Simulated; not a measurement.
Charge is removed step by step from the 4p down level of Sr, starting from [Ar] 3d10 4s2 4p(up 3, down 3) 5s2. All-electron calculation, scalar-relativistic Kohn-Sham, LDA (Slater exchange, Perdew-Wang correlation), spin-polarised, spherical densities, point nucleus. Program: a radial shooting solver on a logarithmic mesh with Libxc functionals. At the starting occupation the eigenvalue is -22.860 eV. Estimate the energy to remove one whole electron from this level, the eigenvalue at the end, and how far E(n) bends from a straight line.

Answer. Delta-SCF 28.160 eV; final eigenvalue -33.722 eV; the deviation from the straight line is -1.360 eV at 0.5 electron removed, the largest on the grid computed. Slater's transition state (half an electron removed) gives 28.107 eV. Integrating minus the eigenvalue over the occupation (Janak's theorem) gives 28.168 eV. In this scalar-relativistic scheme the density is built from large components alone, so the theorem holds only approximately. The mean slope of the eigenvalue, de/dn, is 10.9 eV per electron.

Cost: 9 timed runs behind this took 0.25 to 0.26 s of wall time each (median 0.25 s), on one thread (processor not recorded).
